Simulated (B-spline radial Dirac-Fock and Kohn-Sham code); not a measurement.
## Characteristic X-ray lines: Sg⁶⁸⁺

System: the Sg⁶⁸⁺ ion, configuration 1s2 2s2 2p6 3s2 3p6 3d10 4s2 4p6 4d2 (predicted ground configuration).

The computed values come from a radial atomic solver: relaxed Dirac-Fock hole states (ΔSCF) with Breit and QED corrections and a finite nucleus. A line energy is the difference of two single-hole energies; the list is a selection of electric-dipole transitions between resolved j subshells. Correlation energy is missing from these numbers.

```tsv
line	energy (eV)	wavelength (Å)
Kβ2' (K-N3)	163885.6	0.075653
Kβ2'' (K-N2)	163220.0	0.075961
Kβ1 (K-M3)	158622.1	0.078163
Kβ3 (K-M2)	156663.0	0.079141
Kα1 (K-L3)	140849.1	0.088026
Kα2 (K-L2)	132965.4	0.093245
Lγ3 (L1-N3)	31942.9	0.38814
Lγ2 (L1-N2)	31277.3	0.39640
Lγ5 (L2-N1)	30034.4	0.41281
Lβ3 (L1-M3)	26679.4	0.46472
Lβ1 (L2-M4)	26330.3	0.47088
Lβ4 (L1-M2)	24720.2	0.50155
```
